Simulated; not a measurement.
Cn I, 112 electrons, occupied as [Rn] 5f14 6d9.75 7s2 7p0.25 (fractional occupations, a model configuration). All-electron calculation, Dirac Kohn-Sham, PBE, spin-unpolarised, spherical densities, finite nucleus; open shells fill j = l - 1/2 first; Fermi nuclear charge, rms radius 6.07 fm (estimated from 0.836 A^(1/3) + 0.57 fm). Program: a radial shooting solver on a logarithmic mesh with Libxc functionals.

Unscreened Slater integrals over Kohn-Sham orbitals (hartree). Large and small components are both included. Empty in this configuration: 7p3/2.

\begin{tabular}{lr}
integral & value \\ \hline
F0(7p1/2,7p1/2) & 0.27594 \\
F0(7p1/2,6d5/2) & 0.33606 \\
G3(7p1/2,6d5/2) & 0.073456 \\
F0(7p1/2,7s1/2) & 0.31244 \\
G1(7p1/2,7s1/2) & 0.19526 \\
F0(7p1/2,6d3/2) & 0.34142 \\
G1(7p1/2,6d3/2) & 0.088838 \\
F0(7p1/2,7p3/2) & 0.20826 \\
G2(7p1/2,7p3/2) & 0.083740 \\
F0(6d5/2,6d5/2) & 0.50167 \\
F2(6d5/2,6d5/2) & 0.26147 \\
F4(6d5/2,6d5/2) & 0.17336 \\
F0(6d5/2,7s1/2) & 0.41460 \\
G2(6d5/2,7s1/2) & 0.15407 \\
F0(6d5/2,6d3/2) & 0.52290 \\
F2(6d5/2,6d3/2) & 0.27249 \\
G2(6d5/2,6d3/2) & 0.27076 \\
G4(6d5/2,6d3/2) & 0.18017 \\
F0(6d5/2,7p3/2) & 0.22852 \\
F2(6d5/2,7p3/2) & 0.059112 \\
G1(6d5/2,7p3/2) & 0.027926 \\
G3(6d5/2,7p3/2) & 0.020387 \\
F0(7s1/2,7s1/2) & 0.36934 \\
F0(7s1/2,6d3/2) & 0.42500 \\
G2(7s1/2,6d3/2) & 0.13603 \\
F0(7s1/2,7p3/2) & 0.22187 \\
G1(7s1/2,7p3/2) & 0.072625 \\
F0(6d3/2,6d3/2) & 0.54717 \\
F2(6d3/2,6d3/2) & 0.28780 \\
F0(6d3/2,7p3/2) & 0.23007 \\
F2(6d3/2,7p3/2) & 0.053328 \\
G1(6d3/2,7p3/2) & 0.019435 \\
G3(6d3/2,7p3/2) & 0.015273 \\
F0(7p3/2,7p3/2) & 0.17457 \\
F2(7p3/2,7p3/2) & 0.087456 \\
\end{tabular}

Timing: the run behind this took 0.29 s on one thread (processor not recorded).
